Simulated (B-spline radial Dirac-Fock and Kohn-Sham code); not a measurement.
**Fm²²⁺: scattering cross sections and density moments**

System: fermium as Fm²²⁺, 1s2 2s2 2p6 3s2 3p6 3d10 4s2 4p6 4d10 4f14 5s2 5p6 5d10.

Input file task.json (cfg lists n, l and occupation; rrms is the nuclear radius in fm):

```json
{"items": [{
  "Z": 100,
  "q": 22,
  "cfg": [[1, 0, 2], [2, 0, 2], [2, 1, 6], [3, 0, 2], [3, 1, 6], [3, 2, 10], [4, 0, 2], [4, 1, 6], [4, 2, 10], [4, 3, 14], [5, 0, 2], [5, 1, 6], [5, 2, 10]],
  "A": 257,
  "rrms": 5.8852,
  "do": ["scatter"],
  "s": [0.0, 0.05, 0.1, 0.15, 0.2, 0.25, 0.3, 0.35, 0.4, 0.45, 0.5, 0.6, 0.7, 0.8, 0.9, 1.0, 1.1, 1.2, 1.4, 1.6, 1.8, 2.0, 2.5, 3.0, 3.5, 4.0, 5.0, 6.0],
  "pz": [0, 0.1, 0.2, 0.3, 0.4, 0.5, 0.6, 0.8, 1.0, 1.2, 1.4, 1.6, 1.8, 2.0, 2.5, 3.0, 4.0, 5.0, 7.0, 10.0, 15.0, 20.0, 30.0, 40.0, 60.0, 100.0],
  "hv_scatter": [1000, 2000, 5000, 10000, 20000, 50000, 500000, 1000000]
}]}
```

Command: `python xray_run.py task.json out`

The computed values come from a B-spline atomic structure program: Dirac-Fock densities.

```
Sum of ⟨r⟩                          : 24.09 bohr
Sum of ⟨r²⟩                         : 12.28 bohr²
Sum of ⟨1/r⟩                        : 901.35 per bohr
Langevin diamagnetic susceptibility : -9.73 × 10⁻⁶ cm³/mol
Lamb shielding (α²/3)Σ⟨1/r⟩         : 16000 ppm
```

Coherent scattering is the Thomson cross section weighted by f₀², without anomalous dispersion; incoherent scattering is Klein-Nishina weighted by S. The Lamb formula is the non-relativistic shielding expression. Electron correlation is left out. A dash stands where the photon energy is too low for the impulse approximation behind that column.

```csv
hν (keV),coherent (b),incoherent (b),incoherent per electron (b)
1,4017,–,–
2,3929,–,–
5,3411,3.096,0.0397
10,2376,7.994,0.102
20,1234,15.85,0.203
50,365.7,26.18,0.336
500,7.045,21.64,0.277
1000,1.886,16.19,0.208
```

Incoherent scattering overtakes coherent scattering between 50 and 500 keV.
